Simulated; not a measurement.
Reaction (ligand exchange at the Si–N bond): `C[Se][SiH2]N` + H–F → `C[Se][SiH2]F` + NH₃

Gas-phase electronic energies from the program, PBE0-D4/def2-TZVP geometries. CBS: MP2 limit from def2 TZ/QZ plus the TZ coupled-cluster correction, frozen cores. This one scheme is used for every species. Functionals use def2-TZVPP. For Se outer-core shells are correlated without core-valence functions, which leaves a few kJ/mol of doubt a bond. Scalar relativity is left out up to krypton. One conformer a species, not always the lowest.

```csv
level,ΔE (kJ/mol)
r2SCANh-D4,-74.8
r2SCAN0,-74.8
LC-ωPBE,-72.8
RPA@PBE/def2-TZVPP,-75.8
```

Q: What does CCSD(T)/CBS give? (Best estimate.)

A: Computed: -71.5 kJ/mol. The listed levels differ from it by -3.3, -3.3, -1.3, -4.3 kJ/mol.

Largest T1 diagnostic among the species: 0.010.

Leaving LDA and LC-ωPBE aside and taking each functional with its dispersion term where it has one, the values, not all of them listed here, spread over 17.1 kJ/mol, from B97M-V to revPBE-D4. LDA lies +9.6 kJ/mol from PBE without D4. The D4 term adds +6.5 kJ/mol with B3LYP and +3.7 kJ/mol with PBE0; it sums over pairs of atoms, weighted by their polarisabilities, and B3LYP, whose exchange is more repulsive, gets the larger term. In def2-TZVPP, CCSD(T) changes the Hartree–Fock value by +15.2 kJ/mol (the triples alone add +2.2 kJ/mol) and MP2 changes it by +18.1 kJ/mol.

CCSD(T)/CBS has its own doubt, a few kJ/mol and more with outer-core shells, so smaller differences from it don't rank the levels.

B3LYP here is the variant with VWN-RPA as its local correlation; programs differ in this.

Wall times of runs on species here (2 to 11 atoms): revPBE-D4/def2-TZVPP single point (4 runs), 0.15 to 1.9 s each; LC-wPBE/def2-TZVPP single point (3 runs), 0.75 to 2.4 s each; B97M-V/def2-TZVPP single point (4 runs), 0.45 to 9 s each; PBE0-D4/def2-TZVP vibrational analysis (4 runs), 1.2 s to 2.2 min each. They ran on 2 to 4 threads of various AMD EPYC and Arm Neoverse processors (where recorded). Some hosts were shared, and the program was a development build.
